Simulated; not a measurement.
Values are calculated unless marked as measured or tabulated.
Neutral titanium, 22 electrons, occupied as [Ne] 3s2 3p5 3d2 4s2 4d1 (not the ground configuration). Code: a radial shooting solver on a logarithmic mesh with Libxc functionals. Model: Dirac Kohn-Sham, RPBE, spin-unpolarised, spherical densities, point nucleus; open shells are shared between the two j in proportion to 2j + 1.

Spin-orbit splittings of the eigenvalues, e(l+1/2) - e(l-1/2), with zeta = 2 splitting/(2l+1) and mean radii in bohr:

[
 {"shell": "2p", "occ.": "6", "splitting (eV)": "5.784", "zeta (eV)": "3.856", "<r> j=l-1/2": "0.2877", "<r> j=l+1/2": "0.2904"},
 {"shell": "3p", "occ.": "5", "splitting (eV)": "0.6885", "zeta (eV)": "0.4590", "<r> j=l-1/2": "1.054", "<r> j=l+1/2": "1.061"},
 {"shell": "3d", "occ.": "2", "splitting (eV)": "0.06016", "zeta (eV)": "0.02406", "<r> j=l-1/2": "1.325", "<r> j=l+1/2": "1.328"},
 {"shell": "4d", "occ.": "1", "splitting (eV)": "0.001083", "zeta (eV)": "0.0004331", "<r> j=l-1/2": "9.233", "<r> j=l+1/2": "9.244"}
]

The run behind this needed 0.15 s of wall time on one thread (processor not recorded).
